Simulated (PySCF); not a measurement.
This PySCF input asks for the NMR shieldings of `C=C[SiH2]SC(=C=O)C=O`, C₅H₆O₂SSi; the geometry comes from GFN2-xTB.

```python
import basis_set_exchange as bse
import numpy as np
from pyscf import gto, dft
from pyscf.prop import nmr

atoms = """
C     2.522215   -0.703246    0.873745
C     1.750152   -0.421047   -0.161808
Si    0.196463   -1.371051   -0.627013
S    -1.260065   -0.058943   -1.641422
C    -1.755437    1.057256   -0.326639
C    -2.519083    2.052189   -0.714439
O    -3.185093    2.908352   -1.106788
C    -1.308301    0.803870    1.006792
O    -0.577562   -0.117876    1.309160
H     2.287838   -1.509187    1.547973
H     3.415334   -0.140859    1.101169
H     2.033821    0.403742   -0.808016
H     0.526757   -2.082199   -1.877614
H    -0.461907   -2.325042    0.248171
H    -1.669545    1.512033    1.766262
"""
names = dict.fromkeys(["C", "Si", "S", "O", "H"], "pcSseg-1")
basis = {el: gto.basis.parse(bse.get_basis(n, elements=[el], fmt="nwchem")) for el, n in names.items()}
mol = gto.M(atom=atoms, basis=basis, charge=0, verbose=0)
mf = dft.RKS(mol, xc="PBE0")
mf.grids.level = 2
mf.grids.alignment = dft.numint.BLKSIZE   # the property module wants whole blocks of grid points
mf.conv_tol = 1e-9
mf.kernel()

calc = nmr.RKS(mf)   # GIAO
C = mf.mo_coeff
Co = C[:, mf.mo_occ > 0]
resp = mf.gen_response(singlet=True, hermi=2)
def vind(x):   # induced exchange potential for any number of trial vectors
    d = np.einsum("pi,xij,qj->xpq", C, 2 * x.reshape(-1, C.shape[1], Co.shape[1]), Co, optimize=True)
    return np.einsum("xpq,pi,qj->xij", resp(d - d.transpose(0, 2, 1)), C, Co, optimize=True).ravel()
mo1, _ = nmr.rhf.solve_mo1(calc, with_cphf=vind)
sigma = calc.kernel(mo1)
for i, s in enumerate(sigma):   # ppm
    print("%2d %-2s %9.2f" % (i, mol.atom_pure_symbol(i), np.trace(s) / 3))
```

Question: What does it print?

Answer: 
```
 0 C      48.64
 1 C      38.90
 2 Si    388.57
 3 S     639.86
 4 C     136.79
 5 C     -15.11
 6 O     -79.13
 7 C       2.05
 8 O    -247.48
 9 H      25.52
10 H      25.50
11 H      25.11
12 H      26.68
13 H      25.76
14 H      22.19
```

These numbers come from an equivalent density-fitted implementation of the same equations, which agrees with the script to about 0.01 ppm for H and up to a few tenths of a ppm for heavy atoms, so last digits may differ.

Question: Turn these shieldings into chemical shifts. δ = σ(ref) − σ, references computed at the same level: 13C (σref 186.93), 29Si (σref 349.16), 1H (σref 31.72) against TMS; CS2 for 33S (σref 503.73); 17O (σref 336.08) vs H2O.

Answer: Averaging equivalent atoms: C 5: 202.0; C 7: 184.9; C 1: 148.0; C 0: 138.3; C 4: 50.1; Si 2: -39.4; S 3: -136; O 8: 583.6; O 6: 415.2; H 14: 9.53; H 11: 6.61; H 10: 6.21; H 9: 6.19; H 12/13: 5.50 ppm. Unscaled 17O shifts of doubly bonded oxygen tend to come out too high, by tens of ppm or more. Experimental scales use liquid or dissolved standards, which lie at an offset from isolated H2O (liquid H2O: subtract about 36 ppm).

Size and cost of the density-fitted run: 197 basis functions, 40 s wall time on 1 thread of an Arm Neoverse V1, shared host; peak memory 0.88 GiB.
